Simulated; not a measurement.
Reactions of `SC#C[TeH]`.

Isolated molecules relaxed with PBE0-D4/def2-TZVP; ΔE leaves out vibrations. CBS: MP2 limit from def2 TZ/QZ plus the TZ coupled-cluster correction, frozen cores. This one scheme is used for every species. def2 core potentials past Kr. For Te outer-core shells are correlated without core-valence functions, which leaves a few kJ/mol of doubt a bond. One conformer a species, not always the lowest.

(1) Order these by ΔE at CCSD(T)/CBS, lowest first. (An estimate is asked.)
A. `SC#C[TeH]` + CH₃NH₂ → `NC[TeH]` + `C#CS`
B. `SC#C[TeH]` + `C[SiH2]N` → `C[SiH](N)[TeH]` + `C#CS`
C. `SC#C[TeH]` + CH₃OH → `OCC#CS` + H₂Te
D. `SC#C[TeH]` + `NBO` → `NB(O)[TeH]` + `C#CS`
E. `SC#C[TeH]` + `F[SiH3]` → `F[SiH2][TeH]` + `C#CS`

Largest T1 diagnostic: 0.013, for `SC#C[TeH]`.

## Answers

(1) B (-88.0 kJ/mol), E (-78.0 kJ/mol), D (-47.5 kJ/mol), C (+2.5 kJ/mol), A (+18.0 kJ/mol).

Wall times of runs on species here: PBE0-D4/def2-TZVP vibrational analysis (12 runs), 1.5 s to 2.9 min each. They ran on 2 threads of various AMD EPYC and Arm Neoverse processors (where recorded). Some shared hosts; development build.
